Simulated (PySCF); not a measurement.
Stretching AtF⁻

Set-up: PySCF, scalar-relativistic core potentials, basis sets At def2-SVPD with ECP60, F def2-SVPD. Energies in eV from At + F⁻ in their ground configurations at the same level. State: ²Σ⁺ (doublet), unpaired electrons σ ↑.

All columns are M06-2X. A positive dipole points towards F; it is taken about the centre of mass and depends on that origin.

| R (Å) | E (eV) | μ (D) | Mulliken charge on At (basis-dependent) | HOMO (eV) | LUMO (eV) | Mayer bond order | ⟨S²⟩ |
| --- | --- | --- | --- | --- | --- | --- | --- |
| 2.096 | -1.094 | -2.58 | -0.27 | -0.95 | 2.83 | 0.12 | 0.76 |
| 2.193 | -1.381 | -3.38 | -0.26 | -1.43 | 2.81 | 0.15 | 0.76 |
| 2.291 | -1.532 | -4.11 | -0.25 | -1.86 | 2.73 | 0.18 | 0.76 |
| 2.364 | -1.583 | -4.62 | -0.24 | -2.16 | 2.64 | 0.19 | 0.76 |
| 2.437 | -1.595 | -5.12 | -0.23 | -2.44 | 2.53 | 0.21 | 0.76 |
| 2.510 | -1.579 | -5.59 | -0.22 | -2.69 | 2.40 | 0.22 | 0.76 |
| 2.608 | -1.529 | -6.20 | -0.22 | -3.00 | 2.23 | 0.23 | 0.76 |
| 2.729 | -1.436 | -6.93 | -0.21 | -3.27 | 2.00 | 0.24 | 0.76 |
| 2.876 | -1.305 | -7.76 | -0.20 | -3.45 | 1.72 | 0.25 | 0.76 |
| 3.071 | -1.127 | -8.78 | -0.19 | -3.16 | 1.38 | 0.26 | 0.76 |

A fit through these points gives, at Re = 2.429 Å, μ = -5.06 D and dμ/dR = -6.64 D/Å; the reduced mass is 17.42 u.

Task: How strong is the fundamental in the double-harmonic approximation, I = 42.26·(dμ/dR)²/μred km/mol?

Result: I = 42.26·(-6.64)²/17.42 = 107 km/mol at M06-2X.

Spin–orbit coupling is left out, which matters for elements this heavy, above all for dissociation energies. For an ion De counts to the pair picked by the measured ionisation energies or electron affinities, which need not be the lowest pair at this level. The state is the lowest determinant that a PBE0 search found; another state may lie lower at other levels.
